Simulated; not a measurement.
Two isomers of CH7GeNSi: A = `[SiH3]/N=[CH]\[GeH3]`, B = `[GeH3][SiH]1CN1`.

Calculated with an electronic-structure code (gas phase, PBE0-D4/def2-TZVP geometries, no zero-point term in ΔE). CBS: MP2 limit from def2 TZ/QZ plus the TZ coupled-cluster correction, frozen cores. Functionals use def2-TZVPP. B3LYP here is the variant with VWN-RPA as its local correlation; programs differ in this. For Ge outer-core shells are correlated without core-valence functions, which leaves a few kJ/mol of doubt a bond. Scalar relativity is left out up to krypton.

Problem. Which is lower in electronic energy at CCSD(T)/CBS, and by how much? (Best estimate.)

Solution. The calculation gave: A, by 4.4 kJ/mol.

Problem. Give E(B) − E(A) in kJ/mol with B3LYP-D4, CCSD(T)/def2-TZVPP, B3LYP, PBE-D4, CCSD/def2-TZVPP, B2PLYP, r2SCAN-D4. (Best estimate.)

Solution. The calculation gave: B3LYP-D4 16.1, CCSD(T)/def2-TZVPP 10.7, B3LYP 13.7, PBE-D4 -12.5, CCSD/def2-TZVPP 11.9, B2PLYP 12.6, r2SCAN-D4 -6.5. The order is the other way round with PBE-D4, r2SCAN-D4.

Largest T1 diagnostic: 0.013.

In def2-TZVPP, CCSD(T) changes the Hartree–Fock value by −32.1 kJ/mol (the triples alone add −1.2 kJ/mol) and MP2 changes it by −40.1 kJ/mol.

Wall-clock times of runs on species here (11 atoms): PBE-D4/def2-TZVPP single point (2 runs), 2.8 to 2.9 s each; CCSD(T)/def2-TZVPP single point (2 runs), 3 to 3.4 min each. They ran on 4 threads of Arm Neoverse V1. The hosts were shared, so the times are rough. The program was a development build.
